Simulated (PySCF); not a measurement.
# A parent and its derivatives

Computed, not measured: TDDFT wB97X-D/def2-SVPD, vertical, gas phase, core orbitals frozen in the response (PySCF). Geometries: PBE0-D3(BJ)/def2-SVP; one conformer of each isolated species. Triplets are in the Tamm–Dancoff approximation.

Parent: `[Cl][Ti]([Cl])([Cl])[Cl]`, with lowest singlet excitation energy 4.30 eV, mean static polarisability 92.4 au, lowest triplet energy 4.12 eV, LUMO energy -2.32 eV, S1–T1 gap 0.18 eV, HOMO–LUMO gap 9.26 eV. Its spectrum: 4.30 eV (f 0.000 summed over 3 states); 4.54 eV (f 0.063 summed over 3 states); 5.00 eV (f 0.000 summed over 4 states); 5.06 eV (f 0.000 summed over 2 states) [of 15 roots; the last level is left out, as the window may have cut its degenerate partner].

(1) How do these changes move the values? ligand (all four): Cl to CH2SiH3 (`[SiH3][CH2][Ti]([CH2][SiH3])([CH2][SiH3])[CH2][SiH3]`); ligand (all four): Cl to NCS (`S=C=[N][Ti]([N]=C=S)([N]=C=S)[N]=C=S`); ligand (all four): Cl to NCO (`O=C=[N][Ti]([N]=C=O)([N]=C=O)[N]=C=O`); ligand (all four): Cl to OSiH3 (`[SiH3][O][Ti]([O][SiH3])([O][SiH3])[O][SiH3]`).

## Answers

(1) 

```json
{"change": "ligand (all four): Cl to CH2SiH3", "SMILES": "[SiH3][CH2][Ti]([CH2][SiH3])([CH2][SiH3])[CH2][SiH3]", "Δ S1 (eV)": "-0.47", "Δ α (au)": "+113.1", "Δ T1 (eV)": "-0.51", "Δ LUMO (eV)": "+2.20", "Δ S1−T1 (eV)": "+0.04", "Δ gap (eV)": "+0.33"}
{"change": "ligand (all four): Cl to NCS", "SMILES": "S=C=[N][Ti]([N]=C=S)([N]=C=S)[N]=C=S", "Δ S1 (eV)": "-1.01", "Δ α (au)": "+179.4", "Δ T1 (eV)": "-1.01", "Δ LUMO (eV)": "-0.09", "Δ S1−T1 (eV)": "0.00", "Δ gap (eV)": "-2.07"}
{"change": "ligand (all four): Cl to NCO", "SMILES": "O=C=[N][Ti]([N]=C=O)([N]=C=O)[N]=C=O", "Δ S1 (eV)": "0.00", "Δ α (au)": "+49.0", "Δ T1 (eV)": "+0.04", "Δ LUMO (eV)": "+0.33", "Δ S1−T1 (eV)": "-0.04", "Δ gap (eV)": "-0.34"}
{"change": "ligand (all four): Cl to OSiH3", "SMILES": "[SiH3][O][Ti]([O][SiH3])([O][SiH3])[O][SiH3]", "Δ S1 (eV)": "+1.66", "Δ α (au)": "+69.1", "Δ T1 (eV)": "+1.65", "Δ LUMO (eV)": "+2.64", "Δ S1−T1 (eV)": "0.00", "Δ gap (eV)": "+1.58"}
```

S1 falls most with ligand (all four): Cl to NCS (-1.01 eV), and it rises most with ligand (all four): Cl to OSiH3 (+1.66 eV). S1 is simply the lowest singlet of each species and needn't be the same kind of state throughout. Over these 4 changes the shifts of S1 and of the HOMO–LUMO gap correlate with r = 0.87.

Cost: 5 timed runs behind this (TDDFT wB97X-D/def2-SVPD; inputs of 5 to 29 atoms) needed 17 s to 6.3 min of wall time each (median 1.7 min), on 1 to 2 threads of various AMD EPYC and Intel Xeon processors (where recorded). Some hosts were shared with other jobs.
